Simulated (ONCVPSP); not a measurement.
## Lr (Z = 103): ONCV pseudisation with PBEsol, scalar-relativistic reference atom.

ONCVPSP 4.0.1 was run on this input:

```
# ATOM AND REFERENCE CONFIGURATION
# atsym  z   nc   nv     iexc    psfile
  Lr 103.00   15    2  -116133      upf
#
#   n    l    f
    1    0    2.00
    2    0    2.00
    2    1    6.00
    3    0    2.00
    3    1    6.00
    3    2   10.00
    4    0    2.00
    4    1    6.00
    4    2   10.00
    4    3   14.00
    5    0    2.00
    5    1    6.00
    5    2   10.00
    6    0    2.00
    6    1    6.00
    5    3   14.00
    7    0    2.00
#
# PSEUDOPOTENTIAL AND OPTIMIZATION
# lmax
    3
#
#   l,   rc,      ep,       ncon, nbas, qcut
    0    2.30    0.00    3    7    3.30
    1    2.30    0.03    4    8    3.30
    2    2.55    0.10    3    6    3.80
    3    1.05    0.00    3    8   14.90
#
# LOCAL POTENTIAL
# lloc, lpopt,  rc(5),   dvloc0
    4    4    0.75    0.00
#
# VANDERBILT-KLEINMAN-BYLANDER PROJECTORs
# l, nproj, debl
    0    2    3.00
    1    2    2.60
    2    1    3.30
    3    2    3.70
#
# MODEL CORE CHARGE
# icmod, fcfact, rcfact
    1    0.55    0.00
#
# LOG DERIVATIVE ANALYSIS
# epsh1, epsh2, depsh
   -2.00    5.00    0.02
#
# OUTPUT GRID
# rlmax, drl
    6.00    0.01
#
# TEST CONFIGURATIONS
# ncnf
    4
# nvcnf
#   n    l    f
    3
    5    3   14.00
    7    0    2.00
    7    1    1.00
#
    2
    5    3   14.00
    7    0    1.00
#
    2
    5    3   14.00
    7    0    0.00
#
    3
    5    3   14.00
    7    0    1.00
    7    1    1.00
#
```

Command:

```bash
oncvpsp.x < Lr.dat > Lr.out
```

Output (shortened: citation, most of the input echo, consistency checks and plot data are left out):

```
ONCVPSP  (Optimized Norm-Conservinng Vanderbilt PSeudopotential)
scalar-relativistic version 4.0.1

#   n    l    f        energy (Ha)
    1    0    2.00    -5.6708069E+03
    2    0    2.00    -1.1097854E+03
    2    1    6.00    -8.7579688E+02
    3    0    2.00    -2.9005273E+02
    3    1    6.00    -2.2681662E+02
    3    2   10.00    -1.8207327E+02
    4    0    2.00    -7.8749615E+01
    4    1    6.00    -5.8240608E+01
    4    2   10.00    -4.1190951E+01
    4    3   14.00    -2.4280307E+01
    5    0    2.00    -1.8659027E+01
    5    1    6.00    -1.2024231E+01
    5    2   10.00    -6.0982365E+00
    6    0    2.00    -2.9103869E+00
    6    1    6.00    -1.3900279E+00
    5    3   14.00    -7.2579274E-01
    7    0    2.00    -4.2337427E-01

Reference configufation results
  iterations    35
  all-electron total energy (Ha)   -3.75404545D+04

Begin loop to  construct optimized pseudo wave functions
and semi-local pseudopoentials for all angular momenta

   Wellstate for l =  0  n =  9
     eigenvalue =   2.5766
     asymptotic potential =   3.0766
     half-point radius =  3.7910

Calculating optimized projector #   1

 for l=   0

    Fraction of norm inside rc  0.193375
    Optimizing pswf for qcut=   3.31 a_B^-1,  ecut=   5.47 Ha
    Residual kinetic energy error=  3.24D-04 Ha
 ERROR pspot:  first pseudo wave function has node,          program will stop
 ERROR pspot: try changing psp parameters for this l
```

The run stopped because the optimised pseudo-wave of the first projector has a node, so the radial equation cannot be inverted for a potential.

The run took about 0.49 s on one core of a shared server CPU.
